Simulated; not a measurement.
Program: an electronic-structure code.

Input file:

```yaml
crystal:
  periodic: [false, false, false]
  atoms:
    - { symbol: Si, position_ang: [-0.065702, -0.159793, -0.017236] }
    - { symbol: O, position_ang: [-0.396699, -0.026427, 1.648653] }
    - { symbol: H, position_ang: [-0.617009, 0.959226, 1.787276] }
    - { symbol: O, position_ang: [1.544704, 0.039228, -0.431796] }
    - { symbol: Si, position_ang: [2.398478, -1.360613, -0.886324] }
    - { symbol: H, position_ang: [1.953066, -1.901407, -2.158122] }
    - { symbol: H, position_ang: [3.775688, -0.937435, -1.024465] }
    - { symbol: H, position_ang: [2.335961, -2.414437, 0.111319] }
    - { symbol: F, position_ang: [-0.890667, 1.01358, -0.790312] }
    - { symbol: O, position_ang: [-0.492708, -1.712542, -0.487401] }
    - { symbol: Si, position_ang: [-1.547203, -2.589217, 0.520326] }
    - { symbol: H, position_ang: [-0.916421, -2.981226, 1.76791] }
    - { symbol: H, position_ang: [-2.764424, -1.857782, 0.824619] }
    - { symbol: H, position_ang: [-1.890465, -3.784156, -0.220248] }
basis:
  gaussian: { orbitals: STO-3G }
hamiltonian:
  xc: r2scan
  dispersion: d4
md:
  timestep: 3.0
  n_steps: 25
  ensemble: berendsen
  temperature: 300.0
  initial_velocities: maxwell_boltzmann
  seed: 775088
  friction: 0.05
```

Launched with:

```bash
$ dft run input.yaml --threads 1 --pin off --max-ram 2048MiB --backend cpu --events-out ev --progress --plain --runs-dir out
```

**Question.** What happens when this is run?

**Answer.** The input was rejected before any iteration.

```
Error: YAML parse error: error: line 26 column 13: unknown variant `berendsen`, expected one of nve, nve_milne, nvt_langevin, nvt_nose_hoover, npt_langevin
  --> <input>:26:13
   |
24 |   timestep: 3.0
25 |   n_steps: 25
26 |   ensemble: berendsen
   |             ^ unknown variant `berendsen`, expected one of nve, nve_milne, nvt_langevin, nvt_nose_hoover, npt_langevin
27 |   temperature: 300.0
28 |   initial_velocities: maxwell_boltzmann
```

Time and hardware: the r2SCAN-D4/STO-3G dynamics run behind this (14 atoms in its input) lasted 0.02 s of wall time on one thread of Arm Neoverse V1. The host was shared, so the time is rough. The program was a development build.
